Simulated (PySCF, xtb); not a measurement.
Si(H)(OMe)(OEt)(NMe2) (C5H15NO2Si), SMILES CCO[SiH](OC)N(C)C.

Coordinates come from a r2SCAN-D4/def2-SVP optimisation. One conformer was computed; it need not be the lowest.

Computed with IEF-PCM-PBE0/def2-SVP run with PySCF.

The values are the electrostatic part of the solvation free energy, E(continuum) − E(gas) at the gas-phase geometry, in a cavity of scaled van der Waals radii (PySCF's table); cavitation and dispersion terms are not included. In vacuum the orbital gap is 8.11 eV. The dipole moment in vacuum is 1.11 D.

```
solvent        ε  ΔG(elec) (kcal/mol)  dipole (D)  gap (eV)
---------  -----  -------------------  ----------  --------
water      78.36                 -3.5        1.51      8.19
1-octanol   9.86                 -3.0        1.44      8.18
acetone    20.49                 -3.3        1.48      8.19
```

For comparison, GFN2-xTB/ALPB(water) (xtb, at the GFN2-xTB geometry, all terms of that model) gives -2.2 kcal/mol.
